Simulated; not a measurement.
Charge is removed step by step from the 4p down level of No3+, starting from [Ar] 3d10 4s2 4p(up 3, down 3) 4d10 4f14 5s2 5p6 5d10 5f13 6s2 6p6. Calculated with a radial shooting solver on a logarithmic mesh with Libxc functionals: scalar-relativistic Kohn-Sham, PBE, spin-polarised, spherical densities, finite nucleus; open shells are filled with parallel spins first (spin-orbit coupling, left out, can overturn this in heavy ions); Fermi nuclear charge, rms radius 5.9 fm (estimated from 0.836 A^(1/3) + 0.57 fm).

removed (e),E - E(0) (eV),eigenvalue (eV),E minus straight line (eV)
0,0.000,-1552.8,0.000
0.25,388.55,-1562.8,-3.833
0.5,779.64,-1573.1,-5.131
0.75,1173.3,-1583.4,-3.863
1,1569.5,-1593.8,0.000

Removing the whole electron costs 1569.5 eV by Delta-SCF, against 1552.8 eV from minus the eigenvalue at the starting occupation. Slater's transition state (half an electron removed) gives 1573.1 eV. Integrating minus the eigenvalue over the occupation (Janak's theorem) gives 1573.1 eV. In this scalar-relativistic scheme the density is built from large components alone, so the theorem holds only approximately. The mean slope of the eigenvalue, de/dn, is 41.1 eV per electron.

Time and hardware: 5 timed runs behind this needed 0.43 to 0.45 s of wall time each (median 0.43 s), on one thread (processor not recorded).
